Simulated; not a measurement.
Q: Cm+, configuration [Rn] 5f7 7s2 (the NIST ground configuration). Method: scalar-relativistic Kohn-Sham, PBE, spin-unpolarised, spherical densities, point nucleus; computed with a radial shooting solver on a logarithmic mesh with Libxc functionals. Some entries of the table are withheld. Estimate them.

orbital,occ.,eigenvalue (hartree),<r> (bohr),<1/r> (bohr^-1)
1s,2,-4740.430,0.01277,133.4
2s,2,-901.3825,0.05363,31.43
2p,6,-736.1729,0.05065,25.51
3s,2,-231.0041,0.1385,11.53
3p,6,-185.6523,0.1439,(1)
3d,10,-149.1178,0.1312,9.118
4s,2,-60.63994,0.2986,5.041
4p,6,-45.86665,0.3237,4.376
4d,10,-31.97133,0.3351,3.952
4f,14,(2),0.3275,3.613
5s,2,-14.04110,(3),2.306
5p,6,-9.38044,0.6924,1.973
5d,10,-4.73436,(4),1.651
6s,2,-2.34830,1.342,0.9866
6p,6,-1.23718,1.671,0.7735
5f,7,-0.53557,1.218,1.096
7s,2,-0.38631,3.473,0.3601

A: 
(1) 3p <1/r> (bohr^-1): 9.879
(2) 4f eigenvalue (hartree): -17.56843
(3) 5s <r> (bohr): 0.6128
(4) 5d <r> (bohr): 0.8045

Time and hardware: the run behind this took 0.17 s on one thread (processor not recorded).
